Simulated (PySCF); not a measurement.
C$_{2}$H$_{6}$O, charge +1, doublet, at a GFN2-xTB geometry (a state made from the parent by changing its charge; the spin is typed, not shown lowest); MP2/3-21G run with PySCF.

This input is right and runs as meant.

The PySCF input:
```python
from pyscf import gto, scf, mp

mol = gto.M(
    atom='''
C 
C  1 1.486183
O  2 1.347200 1 120.197933
H  1 1.087284 2 111.327202 3 -179.999999
H  1 1.098224 4 108.707237 2 123.623049
H  1 1.098224 4 108.707236 5 112.753902
H  2 1.126268 3 107.101398 1 -129.099463
H  2 1.126268 7 95.759666 3 109.892768
H  3 0.975099 2 116.335460 7 -129.099463
''',
    basis='3-21g',
    charge=1,
    spin=1,
    verbose=3,
)

mf = scf.UHF(mol)
mf.kernel()

pt = mp.MP2(mf)
pt.kernel()
print('E(MP2) = %.10f' % pt.e_tot)
```

It converges to -153.16091 Eh.

Edit:
```diff
 mf = scf.UHF(mol)
-mf.kernel()
```

What happens when this is run?

The SCF wasn't run ahead of the correlated step. The program accepts it and gives the same energy as the correct input, -153.16091 Eh, so here the slip does no harm.

Edit:
```diff
 H  2 1.126268 3 107.101398 1 -129.099463
-H  2 1.126268 7 95.759666 3 109.892768
+H  2 1.126268 2 95.759666 3 109.892768
 H  3 0.975099 2 116.335460 7 -129.099463
```

What does the program do after this edit?

Row 8 names one atom for both the bond and the angle. The run stops with an error: `numpy.linalg.LinAlgError: A singular matrix detected: slice(s) [0] are singular.`.

Edit:
```diff
 H  2 1.126268 3 107.101398 1 -129.099463
-H  2 1.126268 7 95.759666 3 109.892768
+H  9 1.126268 7 95.759666 3 109.892768
 H  3 0.975099 2 116.335460 7 -129.099463
```

What does the program do after this edit?

Row 8 of the Z-matrix refers to an atom that comes later. The run stops with an error: `IndexError: list index out of range`.

Edit:
```diff
 H  2 1.126268 3 107.101398 1 -129.099463
-H  2 1.126268 7 95.759666 3 109.892768
+H  2 1.126268 7 1.671321 3 109.892768
 H  3 0.975099 2 116.335460 7 -129.099463
```

Predict the outcome of the edited job.

The angle in row 8 of the Z-matrix is in radians. The run ends without an error, but with the wrong result: -138.51088 Eh against -153.16091 Eh for the correct input (14.65 Eh). Signs: nuclear repulsion 98.54 Eh in place of 82.76 Eh; MP2 correlation energy -0.2827 Eh in place of -0.2850 Eh.
